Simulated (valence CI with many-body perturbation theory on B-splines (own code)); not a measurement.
## E1 line list for At3+

Method: relativistic CI+MBPT: four valence electrons over a frozen Dirac-Fock core [Xe] 4f14 5d10, a basis of 11 s, 11 p, 10 d, 8 f, 5 g, 2 h functions for each j, with the one-electron correlation potential Σ1 (screened to all orders), the two-electron term Σ2, the three-electron term Σ3, Breit, model QED; selected single and double excitations, second order for the rest, scaled by the run's own slope (own B-spline code, finite nucleus).

No measured spectrum was set against this ion. As an estimate, levels hold to about 250 cm⁻¹ or 0.2 % of their energy and the worst to 1 %, as in measured heavy ions of charge 2 to 7; those with d or f electrons hold less well. Among the levels kept, up to 390 cm⁻¹ of a level comes from second order outside the variational space, and about a tenth of that is noise between levels of different J, which matters for small intervals. The list stops below the first excitations out of the core.

Lines 201 to 250 of 493 in falling wavelength, among levels below 233101 cm⁻¹, chosen from the strongest by gf and those to the six lowest levels. Wavelengths and rates use the calculated energies, so an error of 300 cm⁻¹ moves a line at 2493 Å by 0.75 % and its rate by three times that or more. Electric multipoles are in the length gauge, E1 and E2 with the static RPA response of the core. Weak lines are less certain than strong ones. Lines between different terms over intervals too small for the method are left out, as are lines whose strength nearly cancels. Where a level lies close to another of its J and parity, the split of strength between their lines is uncertain. The highest levels of a list are the least certain.

Levels are named by their leading jj configuration (3d3/2^4 stands for four electrons in 3d with j = 3/2), which in mixed levels can hold well under half, so a name can repeat and another be missing. Letters in brackets count levels of one name in rising energy.

```tsv
λ vac (Å)	Upper	Lower	A (s⁻¹)	log gf	Branch %
2493	(6s^2 6p1/2 7d3/2) J=1	(6s^2 6p1/2 7p3/2) J=1	9.96e+07	-0.56	2.4
2492	(5f5/2 6s^2 6p1/2) J=3	(6s^2 6p1/2 6d3/2) J=2	2.77e+08	0.26	94.9
2491	(5f5/2 6s^2 6p3/2) J=4	(6s^2 6p3/2 6d3/2) J=3	6.91e+07	-0.24	37.1
2490	(6s^2 6p1/2 7d5/2) J=2	(6s^2 6p1/2 7p3/2) J=1	7.19e+08	0.52	31.6
2487	(6s^2 6p3/2 7p3/2) J=2	(6s^2 6p3/2 7s) J=1	1.71e+08	-0.10	22.7
2484	(6s^2 6p1/2 7d3/2) J=2	(5f7/2 6s^2 6p1/2) J=3	9.83e+05	-2.34	0.1
2468	(6s 6p1/2^2 6d3/2) J=2	(6s^2 6p3/2 6d5/2) J=3	5.62e+05	-2.59	0.1
2445	(6s 6p3/2^3) J=1	(6s^2 6p1/2 7p1/2) J=1	4.45e+06	-1.92	0.0
2436	(5f5/2 6s^2 6p1/2) J=3	(6s 6p1/2 6p3/2^2) J=2 [a]	2.00e+06	-1.90	0.7
2435	(6s^2 6p3/2 7p3/2) J=0	(6s^2 6p3/2 6d3/2) J=1	1.03e+08	-1.04	14.6
2429	(5f5/2 6s^2 6p3/2) J=2	(6s^2 6p3/2 6d5/2) J=2	2.10e+07	-1.03	6.4
2428	(6s^2 6p1/2 7d3/2) J=1	(5f5/2 6s^2 6p1/2) J=2	1.29e+08	-0.47	3.1
2424	(6s^2 6p1/2 7d5/2) J=2	(5f5/2 6s^2 6p1/2) J=2	2.29e+07	-1.00	1.0
2405	(6s^2 6p1/2 7d5/2) J=3	(5f5/2 6s^2 6p1/2) J=2	4.16e+08	0.40	18.5
2398	(6s^2 6p1/2 7d5/2) J=3	(5f7/2 6s^2 6p1/2) J=4	9.54e+07	-0.24	4.2
2397	(6s^2 6p1/2 8s) J=1	(6s^2 6p1/2 7p1/2) J=0	8.44e+07	-0.66	2.7
2382	(6s^2 6p1/2 7p3/2) J=2	(6s^2 6p1/2 6d5/2) J=3	1.31e+08	-0.25	17.5
2376	(6s^2 6p3/2 7p3/2) J=3	(6s^2 6p3/2 6d5/2) J=4	3.91e+08	0.36	44.0
2345	(6s^2 6p1/2 7d5/2) J=2	(5f7/2 6s^2 6p1/2) J=3	9.76e+07	-0.40	4.3
2339	(6s^2 6p3/2 7p3/2) J=3	(6s^2 6p3/2 6d5/2) J=2	1.39e+06	-2.10	0.2
2335	(5f5/2 6s^2 6p3/2) J=2	(6s 6p1/2 6p3/2^2) J=1 [b]	1.71e+05	-3.16	0.1
2328	(6s^2 6p1/2 7d5/2) J=3	(5f7/2 6s^2 6p1/2) J=3	2.48e+06	-1.85	0.1
2323	(6s^2 6p3/2 7p3/2) J=1	(6s^2 6p3/2 6d5/2) J=2	1.27e+08	-0.51	17.2
2316	(5f7/2 6s^2 6p1/2) J=3	(6s^2 6p1/2 6d3/2) J=2	9.70e+04	-3.26	0.0
2314	(5f7/2 6s^2 6p3/2) J=2	(6s^2 6p3/2 7s) J=2	1.93e+06	-2.11	0.4
2309	(6s^2 6p1/2 7d3/2) J=2	(5f5/2 6s^2 6p1/2) J=3	1.05e+08	-0.38	7.2
2295	(5f7/2 6s^2 6p3/2) J=2	(6s^2 6p3/2 7s) J=1	9.87e+07	-0.41	18.6
2295	(5f5/2 6s^2 6p3/2) J=1	(6s^2 6p3/2 6d5/2) J=2	2.30e+07	-1.26	4.2
2268	(5f7/2 6s^2 6p1/2) J=3	(6s 6p1/2 6p3/2^2) J=2 [a]	1.68e+08	-0.04	53.0
2247	(6s^2 6p3/2 7p1/2) J=1	(6s 6p1/2 6p3/2^2) J=2 [b]	1.04e+08	-0.63	17.5
2239	(6s^2 6p3/2 7p3/2) J=2	(6s^2 6p3/2 6d5/2) J=2	1.01e+08	-0.42	13.4
2237	(6s^2 6p3/2 7p3/2) J=1	(6s 6p1/2 6p3/2^2) J=1 [b]	2.08e+07	-1.33	2.8
2228	(6s^2 6p1/2 7p1/2) J=1	(6s 6p1/2^2 6p3/2) J=1	3.21e+07	-1.14	6.3
2218	(6s^2 6p3/2 7p1/2) J=2	(6s 6p1/2 6p3/2^2) J=2 [b]	3.45e+07	-0.90	6.3
2211	(5f5/2 6s^2 6p3/2) J=3	(6s 6p1/2 6p3/2^2) J=2 [b]	1.27e+08	-0.19	42.0
2211	(5f5/2 6s^2 6p3/2) J=1	(6s 6p1/2 6p3/2^2) J=1 [b]	2.99e+07	-1.18	5.5
2206	(6s 6p1/2^2 6d3/2) J=1	(6s^2 6p3/2 6d3/2) J=0	1.06e+06	-2.63	0.2
2203	(6s 6p1/2^2 6d3/2) J=1	(6s^2 6p3/2 6d3/2) J=1	1.74e+05	-3.42	0.0
2191	(6s^2 6p1/2 7d3/2) J=1	(6s^2 6p1/2 7p1/2) J=0	5.36e+08	0.06	13.0
2190	(6s^2 6p1/2 7p3/2) J=1	(6s^2 6p1/2 6d3/2) J=2	2.15e+06	-2.33	0.2
2188	(6s^2 6p1/2 7d5/2) J=2	(5f5/2 6s^2 6p1/2) J=3	1.11e+05	-3.40	0.0
2188	(6s^2 6p3/2 7p3/2) J=0	(6s^2 6p3/2 7s) J=1	1.28e+08	-1.04	18.1
2173	(6s^2 6p1/2 7d5/2) J=3	(5f5/2 6s^2 6p1/2) J=3	5.13e+06	-1.59	0.2
2168	(6s 6p1/2^2 6d3/2) J=1	(6s^2 6p3/2 6d3/2) J=2	3.19e+05	-3.17	0.1
2163	(6s^2 6p1/2 8s) J=0	(6s^2 6p1/2 7p1/2) J=1	3.21e+08	-0.65	12.4
2159	(6s^2 6p3/2 7p3/2) J=2	(6s 6p1/2 6p3/2^2) J=1 [b]	2.46e+05	-3.07	0.0
2147	(6s^2 6p1/2 8s) J=1	(6s^2 6p1/2 7p1/2) J=1	2.41e+08	-0.30	7.6
2147	(6s^2 6p1/2 7p3/2) J=1	(6s 6p1/2 6p3/2^2) J=2 [a]	2.26e+08	-0.33	24.6
2129	(6s 6p1/2^2 6d3/2) J=2	(6s^2 6p3/2 6d3/2) J=1	4.70e+05	-2.80	0.1
2113	(6s^2 6p1/2 7p3/2) J=2	(6s^2 6p1/2 6d3/2) J=2	1.18e+08	-0.41	15.7
```

Task: How does gf follow from A for the line at 2492 Å?

Result: gf = 1.4992 × (2J+1)_upper × A / σ², with σ = 40129 cm⁻¹ and 2J+1 = 7: gf = 1.80.

The calculation behind this took 4.4 min (wall time) on one thread of Intel Xeon at 2.3 GHz. The host was shared with other jobs, which can slow a run.
